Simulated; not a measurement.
Results of a calculation; reference values are marked as such.
Species: Kr4+. Configuration: [Ar] 3d10 4s2 4p2 (the NIST ground configuration). Level of theory: scalar-relativistic Kohn-Sham, LDA (Slater exchange, VWN5 correlation), spin-polarised, spherical densities, finite nucleus; open shells are filled with parallel spins first; Fermi nuclear charge, rms radius 4.1884 fm (a radial shooting solver on a logarithmic mesh with Libxc functionals).

Local quantities along the radius. ELF = 1/(1 + alpha^2) is the electron localisation function; alpha = (tau - tau_W)/tau_unif compares the Pauli kinetic energy density with that of the uniform gas (summed over spins). tau is taken from the large components.

```
   r/bohr * ELF (the largest magnitude, 1, reaches the edge; | marks zero)
 0.001585 |                                                      *
 0.001816 |                                                      *
 0.002064 |                                                      *
 0.002346 |                                                      *
 0.002688 |                                                      *
 0.003055 |                                                      *
 0.003472 |                                                      *
 0.003977 |                                                      *
 0.004521 |                                                      *
 0.005138 |                                                      *
 0.005839 |                                                      *
  0.00669 |                                                      *
 0.007604 |                                                      *
 0.008642 |                                                      *
 0.009901 |                                                      *
  0.01125 |                                                      *
  0.01279 |                                                      *
  0.01465 |                                                      *
  0.01665 |                                                      *
  0.01893 |                                                     *
  0.02169 |                                                     *
  0.02465 |                                                    *
  0.02801 |                                                   *
  0.03209 |                                                *
  0.03648 |                                           *
  0.04146 |                                    *
   0.0475 |                          *
  0.05398 |                   *
  0.06135 |                *
  0.07029 |                *
  0.07989 |                     *
   0.0908 |                            *
   0.1032 |                                   *
   0.1182 |                                        *
   0.1344 |                                          *
   0.1527 |                                         *
    0.175 |                                     *
   0.1989 |                            *
    0.226 |                  *
    0.259 |             *
   0.2943 |               *
   0.3345 |                        *
   0.3832 |                                  *
   0.4356 |                                        *
    0.495 |                                          *
   0.5672 |                                         *
   0.6446 |                                     *
   0.7326 |                             *
   0.8394 |                  *
    0.954 |            *
    1.084 |            *
    1.242 |                    *
    1.412 |                                *
    1.605 |                                         *
    1.824 |                                           *
    2.089 |                                         *
    2.375 |                                 *
    2.699 |                    *
    3.092 |       *
    3.514 | *
    3.994 *
    4.576 *
    5.201 *
```

On this mesh the ELF has minima near r = 0.061, 0.26, 1.1 bohr, which separate the shells, and maxima near 0.13 (0.78), 0.50 (0.78), 1.8 (0.80).

Cost: the run behind this needed 0.14 s of wall time on one thread (processor not recorded).
